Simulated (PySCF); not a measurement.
C3H10O2Si2: full NMR table

* Formula: C3H10O2Si2
* SMILES: CO[SiH2]O/C=C/[SiH3]
* InChI: InChI=1S/C3H10O2Si2/c1-4-7-5-2-3-6/h2-3H,7H2,1,6H3/b3-2+
* Point group of the computed structure: C1
* Degrees of unsaturation: 1
* Carbon signals: 3
* Proton signals: 5

Atoms are numbered as in `[CH3:1][O:2][SiH2:3][O:4]/[CH:5]=[CH:6]/[SiH3:7]`; H(Xn) means a hydrogen on atom n.

[PySCF 2.14: σ from GIAO-PBE0/pcSseg-1; coordinates at the GFN2-xTB level; equivalent nuclei averaged; no solvent model; a single conformation; no relativistic terms]

Scale: 1H, 13C, 29Si vs TMS; 17O vs H2O (reference shieldings calculated alike).

| carbon | δC, type | δH (multiplicity) | HMBC from (2–3 bonds) | span of the C tensor (ppm) |
| --- | --- | --- | --- | --- |
| C1 | 52.7, CH3 | 3.97 (s) | H(Si3) | 78 |
| C5 | 154.7, CH | 6.64 (d) | H(C6), H(Si3), H(Si7) | 190 |
| C6 | 101.2, CH | 5.17 (m) | H(C5), H(Si7) | 182 |

Other nuclei:
```
 atoms  nucleus                          environment  δ (ppm)  σ (ppm)
H(Si3)       1H  hydrogen on a silicon bonded to 2 O     4.84    26.87
H(Si7)       1H    hydrogen on a silicon bonded to C     4.17    27.55
   Si3     29Si           silicon bonded to 2 O, 2 H    -38.5    387.6
   Si7     29Si             silicon bonded to C, 3 H    -78.3    427.4
    O4      17O               oxygen bonded to C, Si    148.0    188.1
    O2      17O               oxygen bonded to C, Si     22.6    313.5
```

1. Carbon types of the structure: 2 × CH, 1 × CH3, leaving 5 H on heteroatoms.
2. δC 154.7: alkene carbon bearing oxygen; an sp2 carbon further deshielded by the attached heteroatom.
3. δC 101.2: β carbon of an enol-ether or enamine type C=C; the O or N lone pair pushes π density onto this β carbon and shields it.
4. δH 6.64: hydrogen on an alkene carbon bearing oxygen; olefinic region.
5. δH 5.17: hydrogen on a β carbon of an enol-ether or enamine type C=C; a vinylic proton, deshielded by the sp2 carbon and the C=C anisotropy.
6. δH 3.97: hydrogen on a methyl carbon bonded to O; its carbon carries O, an electronegative neighbour.

Shifts are as computed. Against solution values, carbons near 30 ppm lie about +3 ppm off and those near 130 ppm about +5 ppm. Of 1211 compounds with measured shifts, 218 miss one by over three times the rms of a fit or turn the order of signals round; such compounds aren't used in these exercises. Experimental scales use liquid or dissolved standards, which lie at an offset from isolated H2O (liquid H2O: subtract about 36 ppm). Multiplicities follow the n + 1 count of equivalent neighbours, as no J values were calculated; m marks all less simple cases, F and P coupling included.

Run time: the PBE0/pcSseg-1 NMR shielding run behind this (17 atoms in its input) took 36 s of wall time on one thread of Arm Neoverse V2, with a peak memory of 0.81 GiB. The host was shared with other jobs, which can slow a run.
